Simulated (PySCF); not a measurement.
Molecule: `[CH3][GaH2]`, CH₅Ga.

Bonds (- single, = double, # triple, : aromatic): C1-Ga2. C1 carries H3, H4, H5; Ga2 carries H6, H7.

Frames of a GFN2-xTB Langevin trajectory at 600 K; GIAO PBE0/pcSseg-1 shieldings in PySCF 2.14.0 with density-fitted response routines, gas phase, non-relativistic; equivalent atoms averaged within each frame.

Shifts are taken against calculated references (same method and geometry level): $^{13}$C (186.93 ppm) and $^{1}$H (31.72 ppm) against TMS. The references are static minima.

Problem. How do the shifts (ppm) fluctuate along the trajectory?

Solution. 
```tsv
time (fs)	C1	H6/H7	H3/H4/H5
250	0.5	6.95	0.32
425	0.8	6.58	1.44
625	14.7	7.59	1.78
800	0.5	7.02	1.13
1000	-4.2	6.96	-0.02
mean of frames	2.5	7.02	0.93
standard deviation	7.2	0.36	0.76
```

5 frames give an uncertainty of the mean of about the standard deviation over 2.2 at best, since frames this close in time may not be independent; classical motion lacks zero-point vibration, and the reference would need the same averaging.

Timing: 5 timed runs behind this (PBE0/pcSseg-1 NMR shielding; inputs of 7 atoms) needed 5.2 to 5.8 s of wall time each (median 5.3 s), on one thread of Arm Neoverse N1. The hosts were shared, so the times are rough.
